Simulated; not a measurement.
```yaml
crystal:
  periodic: [false, false, false]
  atoms:
    - {symbol: C, position_ang: [4.292313, 0.173013, -0.068990]}
    - {symbol: C, position_ang: [4.018973, 1.518095, -0.069591]}
    - {symbol: C, position_ang: [2.579311, 1.650349, -0.066612]}
    - {symbol: C, position_ang: [1.897183, 2.868695, -0.061105]}
    - {symbol: C, position_ang: [0.509188, 3.020973, -0.068703]}
    - {symbol: C, position_ang: [-0.174671, 4.294764, -0.072706]}
    - {symbol: C, position_ang: [-1.519792, 4.021365, -0.072482]}
    - {symbol: C, position_ang: [-1.652042, 2.581747, -0.068517]}
    - {symbol: C, position_ang: [-2.870488, 1.899852, -0.061797]}
    - {symbol: C, position_ang: [-3.022796, 0.511930, -0.068575]}
    - {symbol: C, position_ang: [-4.296598, -0.171787, -0.072537]}
    - {symbol: C, position_ang: [-4.023178, -1.516884, -0.072580]}
    - {symbol: C, position_ang: [-2.583481, -1.649207, -0.068436]}
    - {symbol: C, position_ang: [-1.901519, -2.867624, -0.060566]}
    - {symbol: C, position_ang: [-0.513566, -3.019981, -0.065900]}
    - {symbol: C, position_ang: [0.170196, -4.293761, -0.068290]}
    - {symbol: C, position_ang: [1.515330, -4.020416, -0.067732]}
    - {symbol: C, position_ang: [1.647678, -2.580787, -0.065004]}
    - {symbol: C, position_ang: [2.866126, -1.898792, -0.058112]}
    - {symbol: C, position_ang: [3.018521, -0.510835, -0.065531]}
    - {symbol: N, position_ang: [1.983112, 0.403935, -0.075859]}
    - {symbol: N, position_ang: [0.401265, -1.984570, -0.075527]}
    - {symbol: N, position_ang: [-1.987340, -0.402807, -0.077812]}
    - {symbol: N, position_ang: [-0.405624, 1.985592, -0.078003]}
    - {symbol: H, position_ang: [5.268683, -0.325923, -0.072454]}
    - {symbol: H, position_ang: [4.723335, 2.358435, -0.073641]}
    - {symbol: H, position_ang: [2.504020, 3.785008, -0.052682]}
    - {symbol: H, position_ang: [0.324351, 5.271112, -0.076684]}
    - {symbol: H, position_ang: [-2.360388, 4.725465, -0.076254]}
    - {symbol: H, position_ang: [-3.786827, 2.506705, -0.053039]}
    - {symbol: H, position_ang: [-5.273083, 0.327036, -0.076783]}
    - {symbol: H, position_ang: [-4.727381, -2.357352, -0.076830]}
    - {symbol: H, position_ang: [-2.508400, -3.783927, -0.051908]}
    - {symbol: H, position_ang: [-0.328950, -5.270058, -0.071718]}
    - {symbol: H, position_ang: [2.355850, -4.724583, -0.070637]}
    - {symbol: H, position_ang: [3.782485, -2.505562, -0.048838]}
    - {symbol: Cr, position_ang: [-0.002179, 0.000753, 0.163243]}
    - {symbol: Cl, position_ang: [-0.003317, 0.002233, 2.358695]}
basis:
  gaussian: {orbitals: x2c-TZVPPall, fitting: {mean_field: def2-universal-jkfit}}
total_charge: 1
hamiltonian: {xc: {name: r2SCANh}, dispersion: d3bjatm, pseudopotentials: {relativity: none}}
output: {forces: true}
```

```sh
$ dft run in.yaml --threads 2 --pin off --events-out ev --progress --plain --max-ram 32768MiB --backend cuda --devices 0, --max-vram 18GiB
```

It prints (some lines left out):

```
Functional definition: r2SCANh
2416 factors; integrals over basis functions are off by at most 1.4e0 eV
mean field evaluation 1: about -67722.0535 eV, gradient 1.4e2 eV
mean field evaluation 2: about -67497.6123 eV, gradient 3.6e2 eV
mean field evaluation 4: about -67688.8897 eV, gradient 1.7e2 eV
mean field evaluation 8: about -67769.9064 eV, gradient 4.1e-1 eV
mean field evaluation 16: about -67754.6498 eV, gradient 8.7e1 eV
mean field evaluation 32: about -67764.9985 eV, gradient 5.7e0 eV
mean field -67769.95649507 eV, -2490.4999650674 hartree, gradient 4.2e-5 eV, S^2 0.000000; 6 other end points of the search recorded, 0 dependent functions left out
reference -67769.95651589 eV, -2490.4999658327 hartree; 100, 100 occupied and 918, 918 virtual orbitals, 2416 factors
WARN: the results are in doubt because the basis set is contracted for relativity, which is off
Total energy: -67770.61287953 eV, -2490.5240867516 hartree
Atom 0 at     4.292313     0.173013    -0.068990 Å, force    -0.295973    -0.024148     0.019538 eV/Å
Atom 1 at     4.018973     1.518095    -0.069591 Å, force    -0.280488    -0.095637     0.019251 eV/Å
Atom 2 at     2.579311     1.650349    -0.066612 Å, force     0.249853     0.519117    -0.099765 eV/Å
Atom 3 at     1.897183     2.868695    -0.061105 Å, force    -0.053617    -0.080655    -0.028276 eV/Å
Atom 4 at     0.509188     3.020973    -0.068703 Å, force     0.378850     0.435791    -0.096353 eV/Å
Atom 5 at    -0.174671     4.294764    -0.072706 Å, force     0.022856    -0.295715     0.020221 eV/Å
Atom 6 at    -1.519792     4.021365    -0.072482 Å, force     0.096083    -0.279176     0.020249 eV/Å
Atom 7 at    -1.652042     2.581747    -0.068517 Å, force    -0.518712     0.252576    -0.099423 eV/Å
Atom 8 at    -2.870488     1.899852    -0.061797 Å, force     0.080761    -0.052543    -0.027540 eV/Å
Atom 9 at    -3.022796     0.511930    -0.068575 Å, force    -0.434154     0.379424    -0.098071 eV/Å
Atom 10 at    -4.296598    -0.171787    -0.072537 Å, force     0.294918     0.019942     0.018782 eV/Å
Atom 11 at    -4.023178    -1.516884    -0.072580 Å, force     0.280681     0.094683     0.019118 eV/Å
Atom 12 at    -2.583481    -1.649207    -0.068436 Å, force    -0.253364    -0.518138    -0.095845 eV/Å
Atom 13 at    -1.901519    -2.867624    -0.060566 Å, force     0.052711     0.080533    -0.027739 eV/Å
Atom 14 at    -0.513566    -3.019981    -0.065900 Å, force    -0.377574    -0.433036    -0.099692 eV/Å
Atom 15 at     0.170196    -4.293761    -0.068290 Å, force    -0.022326     0.295227     0.019920 eV/Å
Atom 16 at     1.515330    -4.020416    -0.067732 Å, force    -0.095340     0.279510     0.019455 eV/Å
Atom 17 at     1.647678    -2.580787    -0.065004 Å, force     0.518045    -0.250380    -0.097086 eV/Å
Atom 18 at     2.866126    -1.898792    -0.058112 Å, force    -0.080595     0.053561    -0.028685 eV/Å
Atom 19 at     3.018521    -0.510835    -0.065531 Å, force     0.433652    -0.379357    -0.097297 eV/Å
Atom 20 at     1.983112     0.403935    -0.075859 Å, force    -0.823411    -0.165932    -0.210074 eV/Å
Atom 21 at     0.401265    -1.984570    -0.075527 Å, force    -0.166255     0.823912    -0.209848 eV/Å
Atom 22 at    -1.987340    -0.402807    -0.077812 Å, force     0.824786     0.166830    -0.208363 eV/Å
Atom 23 at    -0.405624     1.985592    -0.078003 Å, force     0.167974    -0.825316    -0.208367 eV/Å
Atom 24 at     5.268683    -0.325923    -0.072454 Å, force    -0.595120     0.305653     0.027143 eV/Å
Atom 25 at     4.723335     2.358435    -0.073641 Å, force    -0.430364    -0.513695     0.027333 eV/Å
Atom 26 at     2.504020     3.785008    -0.052682 Å, force    -0.351500    -0.529268    -0.008314 eV/Å
Atom 27 at     0.324351     5.271112    -0.076684 Å, force    -0.306479    -0.595508     0.026875 eV/Å
Atom 28 at    -2.360388     4.725465    -0.076254 Å, force     0.515557    -0.429500     0.026649 eV/Å
Atom 29 at    -3.786827     2.506705    -0.053039 Å, force     0.530797    -0.351367    -0.009038 eV/Å
Atom 30 at    -5.273083     0.327036    -0.076783 Å, force     0.597200    -0.305782     0.027577 eV/Å
Atom 31 at    -4.727381    -2.357352    -0.076830 Å, force     0.429460     0.514124     0.027613 eV/Å
Atom 32 at    -2.508400    -3.783927    -0.051908 Å, force     0.351374     0.530078    -0.008577 eV/Å
Atom 33 at    -0.328950    -5.270058    -0.071718 Å, force     0.307105     0.595577     0.026588 eV/Å
Atom 34 at     2.355850    -4.724583    -0.070637 Å, force    -0.514913     0.429306     0.026415 eV/Å
Atom 35 at     3.782485    -2.505562    -0.048838 Å, force    -0.530249     0.350484    -0.008743 eV/Å
Atom 36 at    -0.002179     0.000753     0.163243 Å, force    -0.002916     0.000387     2.991676 eV/Å
Atom 37 at    -0.003317     0.002233     2.358695 Å, force     0.000688    -0.001561    -1.597308 eV/Å
Dipole moment:     0.000139    -0.000115    -0.306580 e Å
In doubt: the basis set is contracted for relativity, which is off
```

It took 41 s on 2 threads of AMD EPYC 7R13 on a shared host and a share (18 GiB) of an NVIDIA H100 80GB HBM3, peak host memory 1.7 GiB.

DK, ANO-RCC and x2c sets are all-electron and run with scalar relativity unless a key says otherwise. The program marks the result for the charge 1 singlet as doubtful (missing relativity). This restricted singlet of an open-shell metal wasn't tested against broken symmetry or higher spin.

The dipole of an ion depends on the origin.
